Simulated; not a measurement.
`[CH3][In]([OH])[F]` + H₂O → `[CH3][In]([OH])[OH]` + H–F at 298.15 K and 1 bar (formal hydrolysis of the In–F bond).

Isolated molecules relaxed with PBE0-D4/def2-TZVP; ΔE leaves out vibrations. CCSD(T)/CBS adds triple-zeta CCSD(T) − MP2 to the extrapolated MP2 energy (def2 sets, frozen cores). This one scheme is used for every species. def2 core potentials past Kr. For In outer-core shells are correlated without core-valence functions, which leaves a few kJ/mol of doubt a bond. One conformer a species, not always the lowest.

```csv
species,CCSD(T)/CBS energy (Eh),H − E (kJ/mol),S (J/(mol·K))
`[CH3][In]([OH])[F]`,-405.29320,153.3,365.8
H₂O,-76.37941,66.4,188.7
`[CH3][In]([OH])[OH]`,-381.26556,184.4,363.5
H–F,-100.39570,33.5,173.6
```

H − E and S are ideal-gas, rigid-rotor, harmonic terms from PBE0-D4/def2-TZVP, for one conformer and one mirror image of each species. 1 Eh = 2625.50 kJ/mol, R = 8.31446 J/(mol·K).

Question: By hand: ΔE, ΔH, ΔS and ΔG.

Answer: ΔE = (-381.26556) + (-100.39570) − (-405.29320) − (-76.37941) = 0.01135 Eh = 29.8 kJ/mol. Δ(H − E) = 184.4 + 33.5 − 153.3 − 66.4 = -1.8, so ΔH = 28.0 kJ/mol. ΔS = 363.5 + 173.6 − 365.8 − 188.7 = -17.4 J/(mol·K). ΔG = 28.0 − 298.15 × (-17.4)/1000 = 33.2 kJ/mol.

Question: By hand: the equilibrium constant, and the temperature at which ΔG would vanish if ΔH and ΔS stayed fixed.

Answer: log₁₀ K = −ΔG/(RT ln 10) = -5.8. ΔH and −TΔS have one sign here, so there is no such temperature.

ΔH outweighs TΔS. A doubt of 5 kJ/mol in ΔE shifts log₁₀ K by 0.9 here. Other conformers and mirror images would add mixing entropy, several J/(mol·K) or more a flexible species. Modes under 60 cm⁻¹, often nearly free rotors, make the harmonic entropy too high. These are equilibria of isolated gas molecules and say nothing of rates. Largest T1 diagnostic: 0.016 (customary marks: 0.02 for closed shells, 0.045 for open ones).

Wall-clock times of runs on species here (2 to 9 atoms): PBE0-D4/def2-TZVP relaxation (4 runs), 0.76 to 68 s each; PBE0-D4/def2-TZVP vibrational analysis (4 runs), 0.8 s to 2.3 min each. They ran on 2 to 4 threads (processor not recorded). The program was a development build.
